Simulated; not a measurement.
CFSi2: where a starting geometry ends

The starting geometry of this gas-phase doublet was optimised with GFN2-xTB.

| atom | x (Å) | y (Å) | z (Å) |
| --- | --- | --- | --- |
| C | 0.3947 | 1.8286 | 1.6171 |
| F | 0.3460 | 0.0996 | -2.3313 |
| Si | -0.4196 | 0.9694 | 0.3575 |
| Si | -0.7796 | -0.5377 | -1.2780 |

**Question.** Predict what it relaxes into with B3LYP/6-31G*.

**Answer.** It rearranges, giving a structure given below by its coordinates. Contacts that open: Si3–Si4 (2.25 → 3.37 Å). Contacts that close: C1–Si4 (3.92 → 1.72 Å).

The energy falls by 3.31 eV over 22 steps:

| step | E − E(last) (eV) |
| --- | --- |
| 1 | 3.310 |
| 3 | 3.081 |
| 6 | 2.740 |
| 8 | 2.315 |
| 10 | 1.557 |
| 13 | 0.179 |
| 15 | 0.084 |
| 17 | 0.051 |
| 20 | 0.000 |
| 22 | 0.000 |

Final geometry (Å):

```tsv
atom	x (Å)	y (Å)	z (Å)
C	-0.3638	0.8624	0.1865
F	0.6612	0.2363	-2.4605
Si	-0.9653	1.5192	1.6268
Si	0.2094	-0.2580	-0.9875
```

The end wasn't checked by frequencies. Open shells are spin-unrestricted. Run with an electronic-structure code, 3.8 min on 1 thread of AMD EPYC (Zen 3), on a shared host.
